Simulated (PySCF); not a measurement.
From one molecule to another.

First species: C6H7F3NP.
Bonds: C1–P2, P2–N3, N3–C4 (aromatic), C4–C5 (aromatic), C5–C6 (aromatic), C6–C7 (aromatic), P2–C8, C8–F9, C8–F10, C8–F11, N3–C7 (aromatic). Hydrogens: H12, H13, H14 on C1; H15 on C4; H16 on C5; H17 on C6; H18 on C7.

Second species: C5H5NS2.
Structure used (GFN2-xTB), in Å, numbered top down from 1:
```xyz
13
C5H5NS2 angstrom
N     -2.4432    1.5639   -0.0527
C     -2.0790    0.3532   -0.0457
C     -0.6893    0.0078   -0.0124
C     -0.1217   -1.2421   -0.0183
C      1.2783   -1.2217    0.0152
C      1.7750    0.0544    0.0486
S      3.4719    0.4782    0.0967
S      0.5241    1.2517    0.0377
H     -3.4466    1.7186   -0.0798
H     -2.7548   -0.5151   -0.0657
H     -0.7023   -2.1471   -0.0470
H      1.9019   -2.0966    0.0142
H      3.2813    1.7954    0.0915
```

Levels: PBE0/pcSseg-1 for dipole moment, HOMO energy, LUMO energy and HOMO–LUMO gap; GFN2-xTB for rotational constant A and rotational constant C. Geometries: GFN2-xTB. Each structure is a single optimised conformer of the isolated species, non-relativistic unless stated; the electronic structure was computed with PySCF and density fitting.

Dipoles, sizes and rotational constants follow the conformer. The torsions of the flexible species, by atom-mapped SMILES:
- `[CH3:1][P:2]([n:3]1[cH:4][cH:5][cH:6][cH:7]1)[C:8]([F:9])([F:10])[F:11]`: C1–P2–N3–C4 141°, C1–P2–C8–F9 -72°
- `[H]/[N:1]=[CH:2]/[c:3]1[cH:4][cH:5][c:6]([SH:7])[s:8]1`: N1–C2–C3–C4 -179°, H–S7–C6–C5 179°

```json
{"property": "dipole moment", "column X": "2.18 D", "column Y": "1.57 D"}
{"property": "HOMO energy", "column X": "-6.55 eV", "column Y": "-6.22 eV"}
{"property": "LUMO energy", "column X": "-0.12 eV", "column Y": "-1.56 eV"}
{"property": "HOMO–LUMO gap", "column X": "6.43 eV", "column Y": "4.66 eV"}
{"property": "rotational constant A", "column X": "1.774 GHz", "column Y": "4.097 GHz"}
{"property": "rotational constant C", "column X": "0.643 GHz", "column Y": "0.729 GHz"}
```

(1) Which column belongs to which species?

(2) How does each property change from the first species to the second?

Answers

(1) Column X is the first species and column Y the second. The first has 18 atoms and 92 electrons, the second 13 and 74.

(2) dipole moment -0.61 D; HOMO energy +0.33 eV; LUMO energy -1.44 eV; HOMO–LUMO gap -1.77 eV; rotational constant A +2.323 GHz; rotational constant C +0.086 GHz.

On the first: In atomic units the dipole is 0.86 e·bohr (1 au = 2.5417 D).

On the second: The dipole equals about 5.2 × 10⁻³⁰ C·m (1 D = 3.33564 × 10⁻³⁰ C·m).

Run times: of two timed runs behind this (PBE0/pcSseg-1 NMR shielding; inputs of 13 to 18 atoms), the shorter took 22 s of wall time and the longer 3.1 min, on one thread (processor not recorded).
